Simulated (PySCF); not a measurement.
Job file and geometry (Å, from PBE0-D3(BJ)/def2-SVP) of a spin–spin coupling run on SMILES BCB[O][GeH3], CH8B2GeO, PySCF 2.14.0, density-fitted response routines, B3LYP/pcJ-1 Ge:pcSseg-1 indirect spin-spin coupling, non-relativistic, gas phase; density fitting, a coarse starting grid and PySCF grid level 2 are the driver's defaults:

```
$ OMP_NUM_THREADS=1 python probes_run.py task.json out

{"job": {"kind": "j", "xc": "B3LYP", "basis": "pcJ-1"}, "charge": 0, "multiplicity": 1}
B     -1.788365    -0.067083     1.047611
C     -1.241416    -0.018192    -0.395453
B     -0.115113     1.109090    -0.353160
O      1.170359     0.873629    -0.032867
Ge     2.093323    -0.589658     0.466229
H     -1.318928    -0.836468     1.860074
H     -2.640375     0.706190     1.424575
H     -1.998579     0.335248    -1.112647
H     -0.790845    -0.972214    -0.711860
H     -0.401924     2.262902    -0.603833
H      3.189564    -0.758546    -0.593333
H      1.158798    -1.808059     0.524917
H      2.673425    -0.249361     1.843916
```

Question: What does the program print?

Answer: 
```
coarse grid: 47912 points
cycle   1  E = -2244.5638639333  dE = -4.578e-01  |g| = 1.230e+00  |ddm| = 2.949e+00
cycle   2  E = -2244.1267883682  dE =  4.371e-01  |g| = 1.928e+00  |ddm| = 1.901e+00
cycle   3  E = -2244.7072709466  dE = -5.805e-01  |g| = 4.254e-01  |ddm| = 1.533e+00
cycle   4  E = -2244.7383639852  dE = -3.109e-02  |g| = 8.670e-02  |ddm| = 2.941e-01
cycle   5  E = -2244.7393072884  dE = -9.433e-04  |g| = 1.505e-02  |ddm| = 6.182e-02
cycle   6  E = -2244.7393612725  dE = -5.398e-05  |g| = 6.155e-03  |ddm| = 1.753e-02
cycle   7  E = -2244.7393703221  dE = -9.050e-06  |g| = 6.335e-04  |ddm| = 4.813e-03
final grid: 100848 points
cycle   8  E = -2244.7393408652  dE = -2.218e-08  |g| = 7.649e-04  |ddm| = 1.522e-03
cycle   9  E = -2244.7393407631  dE =  1.022e-07  |g| = 1.094e-03  |ddm| = 1.094e-03
cycle  10  E = -2244.7393409575  dE = -1.945e-07  |g| = 1.804e-04  |ddm| = 7.003e-04
cycle  11  E = -2244.7393409634  dE = -5.824e-09  |g| = 1.634e-05  |ddm| = 1.166e-04
cycle  12  E = -2244.7393409634  dE = -6.639e-11  |g| = 2.904e-06  |ddm| = 1.568e-05
converged SCF energy = -2244.7393409634

Indirect spin-spin couplings (Hz)
  i      j    bonds     total        FC       PSO       DSO        SD
  0 B    1 C    1     43.755    47.317    -3.711     0.164    -0.015
  0 B    2 B    2     -0.059    -1.032     0.476     0.084     0.413
  0 B    3 O    3     -1.180    -0.613    -0.226    -0.012    -0.329
  0 B    5 H    1    134.011   134.711    -1.600     0.469     0.431
  0 B    6 H    1    136.787   137.468    -1.555     0.403     0.471
  0 B    7 H    2     -7.867    -7.151    -0.379    -0.365     0.029
  0 B    8 H    2     -7.946    -7.231    -0.441    -0.296     0.023
  0 B    9 H    3      0.045    -0.049     0.208    -0.111    -0.003
  0 B   10 H    5     -0.391    -0.013     0.210    -0.582    -0.006
  0 B   11 H    5      0.563     0.482    -0.220     0.331    -0.029
  1 C    2 B    1     35.955    37.752    -2.162     0.271     0.093
  1 C    3 O    2      2.535     1.163     1.392    -0.020         -
  1 C    5 H    2      4.288     4.815    -0.416    -0.111         -
  1 C    6 H    2      5.157     5.713    -0.399    -0.157         -
  1 C    7 H    1    133.476   131.104     1.653     0.718         -
  1 C    8 H    1    130.130   127.632     1.676     0.823         -
  1 C    9 H    2     17.644    17.846    -0.127    -0.075         -
  1 C   10 H    4     -0.293    -0.028     0.106    -0.371         -
  1 C   11 H    4      0.285     0.102    -0.164     0.347         -
  2 B    3 O    1     -3.382    -9.956     6.946    -0.177    -0.193
  2 B    5 H    3     -0.280    -0.445     0.176    -0.009    -0.001
  2 B    6 H    3     -0.457    -0.596     0.072     0.055     0.012
  2 B    7 H    2    -11.006   -10.690    -0.420     0.047     0.056
  2 B    8 H    2     -7.614    -7.501    -0.201     0.037     0.050
  2 B    9 H    1    162.994   162.826    -1.288     1.051     0.406
  2 B   10 H    3      1.603     1.980     0.338    -0.724     0.009
  2 B   11 H    3      0.649     0.849    -0.052    -0.126    -0.022
  2 B   12 H    3      2.080     2.452     0.341    -0.723     0.010
  3 O    7 H    3     -3.742    -4.045     0.175     0.128         -
  3 O    8 H    3     -2.451    -2.636     0.279    -0.094         -
  3 O    9 H    2    -24.270   -25.067     0.829    -0.032         -
  3 O   10 H    2    -10.994   -11.185    -0.100     0.291         -
  3 O   11 H    2      0.153    -0.143    -0.098     0.394         -
  3 O   12 H    2    -11.319   -11.507    -0.100     0.289         -
  5 H    6 H    2      5.563     5.622     1.633    -1.691         -
  5 H    7 H    3      9.071     9.201     1.794    -1.924         -
  5 H    8 H    3      9.094     8.986    -0.013     0.120         -
  5 H    9 H    4     -0.200    -0.232     0.940    -0.908         -
  5 H   10 H    6     -0.848     0.564     0.577    -1.988         -
  5 H   11 H    6      1.095     0.070    -1.007     2.033         -
  6 H    7 H    3      6.435     6.504     0.179    -0.248         -
  6 H    8 H    3     10.988    11.095     1.786    -1.894         -
  6 H    9 H    4      0.565     0.487     0.029     0.049         -
  6 H   10 H    6     -0.640     0.114     0.707    -1.462         -
  6 H   11 H    6      0.233    -0.006     0.458    -0.218         -
  7 H    8 H    2      1.046     0.522     2.936    -2.412         -
  7 H    9 H    3      4.815     4.757    -0.165     0.223         -
  7 H   10 H    5     -0.487     0.038     0.733    -1.258         -
  7 H   11 H    5      0.690     0.336     0.798    -0.444         -
  7 H   12 H    5     -0.398     0.319     0.980    -1.697         -
  8 H    9 H    3      3.338     3.279     1.767    -1.708         -
  8 H   10 H    5     -0.870    -0.001     0.010    -0.880         -
  8 H   11 H    5      0.847    -0.673    -1.887     3.406         -
  8 H   12 H    5     -1.702    -0.152     0.556    -2.105         -
  9 H   10 H    4     -0.570     0.000     0.863    -1.433         -
  9 H   11 H    4      0.924     1.324     1.015    -1.415         -
  9 H   12 H    4     -0.859    -0.316     0.834    -1.377         -
 10 H   11 H    2     25.612    29.205     1.161    -4.754         -
 10 H   12 H    2     23.535    27.152     1.242    -4.859         -
 11 H   12 H    2     24.219    27.799     1.148    -4.728         -
```

Size and cost of the density-fitted run: 229 basis functions, 43 s wall time on 1 thread of an Arm Neoverse V1, shared host; peak memory 0.92 GiB.
